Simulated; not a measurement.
Program: an electronic-structure code. Geometries: PBE0-D4/def2-TZVP. ΔE: electronic, gas phase. CCSD(T)/CBS adds triple-zeta CCSD(T) − MP2 to the extrapolated MP2 energy (def2 sets, frozen cores). Double bonds are as drawn, so ΔE can hold a change between cis and trans. DFT in def2-TZVPP. B3LYP here is the variant with VWN-RPA as its local correlation; programs differ in this. Elements past krypton have def2 core potentials. For Br, In outer-core shells are correlated without core-valence functions, which leaves a few kJ/mol of doubt a bond. Scalar relativity is left out up to krypton. Each species was taken in one conformer, which may not be the lowest.

`[NH2][In]([NH2])[Br]` + `C/C([SiH3])=C\F` → `[NH2][In]([F])[Br]` + `C/C([SiH3])=C\N`  (redistribution)

**Question.** Is it downhill or uphill in electronic energy at CCSD(T)/CBS, and by how much? (Estimate.)

**Answer.** The program gave: Downhill: ΔE = -74.3 kJ/mol.

**Question.** What do these levels give: r2SCAN, B3LYP, SCS-MP2/def2-TZVPP, CCSD(T)/def2-TZVPP, HF/def2-QZVPP, SCS-MP2/def2-QZVPP? (Best estimate.)

**Answer.** The program gave: r2SCAN -81.4, B3LYP -78.7, SCS-MP2/def2-TZVPP -73.4, CCSD(T)/def2-TZVPP -69.7, HF/def2-QZVPP -77.3, SCS-MP2/def2-QZVPP -76.7 kJ/mol.

Largest T1 diagnostic among the species: 0.013.

Wall times of runs on species here (6 to 14 atoms): PBE0-D4/def2-TZVPP single point (4 runs), 2.5 to 3.6 s each; CCSD(T)/def2-TZVPP single point (4 runs), 79 s to 3.6 min each. They ran on 4 threads of Arm Neoverse V1 or Arm Neoverse V2 (where recorded). Some hosts were shared, and the program was a development build.
